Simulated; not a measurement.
`C[CH2][Sn][OH]` + NH₃ → `[NH2][Sn][OH]` + ethane  (ligand exchange at the Sn–C bond)

Program: an electronic-structure code. Geometries: PBE0-D4/def2-TZVP. ΔE: electronic, gas phase. CCSD(T)/CBS is the MP2 limit (def2-TZVPP, def2-QZVPP) plus CCSD(T) − MP2 in def2-TZVPP, frozen cores. This one scheme is used for every species. Functionals use def2-TZVPP. Elements past krypton have def2 core potentials. For Sn outer-core shells are correlated without core-valence functions, which leaves a few kJ/mol of doubt a bond. One conformer a species, not always the lowest.

`C[CH2][Sn][OH]`:

Cartesian coordinates in Å:
```
C -0.282 -0.309 -0.907
C -0.216 -0.834 0.518
Sn 0.583 0.540 2.054
O 0.927 2.072 0.842
H 0.708 -0.032 -1.284
H -0.687 -1.048 -1.605
H -0.920 0.577 -0.984
H 0.398 -1.742 0.574
H -1.209 -1.138 0.871
H 0.696 1.913 -0.079
```

NH₃:

Cartesian coordinates in Å:
```
N 0.011 -0.277 -0.052
H 0.605 0.248 -0.682
H -0.928 0.090 -0.155
H 0.312 -0.060 0.890
```

`[NH2][Sn][OH]`:

```xyz
6

N     0.646    0.421   -0.729
Sn   -1.303   -0.110   -0.651
O    -1.287   -0.759    1.223
H     1.076    0.818   -1.550
H     1.318    0.336    0.020
H    -0.449   -0.707    1.688
```

`CC`:

Z-matrix (Å, degrees):
```
C
C 1 1.519
H 1 1.093 2 111.4
H 1 1.093 2 111.4 3 120.0
H 1 1.093 2 111.4 3 -120.0
H 2 1.093 1 111.4 3 180.0
H 2 1.093 1 111.4 3 -60.0
H 2 1.093 1 111.4 3 60.0
```

CCSD(T)/CBS gives -0.80 eV.

**Question.** Another level gave -0.97 eV. Which?
A. PBE0/def2-TZVPP
B. HF/def2-TZVPP
C. B2PLYP/def2-TZVPP
D. CCSD(T)/def2-TZVPP

**Answer.** B. HF/def2-TZVPP -0.97, PBE0 -0.83, B2PLYP -0.88, CCSD(T)/def2-TZVPP -0.78 eV.

Largest T1 diagnostic among the species: 0.017.

Leaving LDA and LC-ωPBE aside and taking each functional with its dispersion term where it has one, the values, not all of them listed here, spread over 0.12 eV, from B2PLYP to revPBE-D4. LDA lies +0.04 eV from PBE without D4. In def2-TZVPP, CCSD(T) changes the Hartree–Fock value by +0.19 eV (the triples alone add +0.02 eV) and MP2 changes it by +0.16 eV. The D4 term adds +0.07 eV with B3LYP and +0.04 eV with PBE0; it sums over pairs of atoms, weighted by their polarisabilities, and B3LYP, whose exchange is more repulsive, gets the larger term.

B3LYP here is the variant with VWN-RPA as its local correlation; programs differ in this.

CCSD(T)/CBS has its own doubt, a few kJ/mol and more with outer-core shells, so smaller differences from it don't rank the levels.

Wall-clock times of runs on species here (4 to 10 atoms): revPBE-D4/def2-TZVPP single point (4 runs), 0.56 to 6 s each on 2 to 4 threads; LC-wPBE/def2-TZVPP single point (3 runs), 0.75 to 9 s each on 2 to 4 threads; PBE-D4/def2-TZVPP single point (4 runs), 0.75 to 7.5 s each on 2 to 4 threads; CCSD(T)/def2-TZVPP single point (4 runs), 1.6 to 17 s each on 2 to 4 threads, plus one NVIDIA H100 GPU for one of the runs; PBE0-D4/def2-TZVP relaxation (4 runs), 2.4 to 21 s each on 2 to 4 threads, plus one NVIDIA H100 GPU for one of the runs; PBE0-D4/def2-TZVP vibrational analysis (4 runs), 7.5 to 68 s each on 2 to 4 threads, plus one NVIDIA H100 GPU for one of the runs. They ran on AMD EPYC 7R13 or Arm Neoverse V2 (where recorded). Some hosts and some GPUs were shared, and the program was a development build.
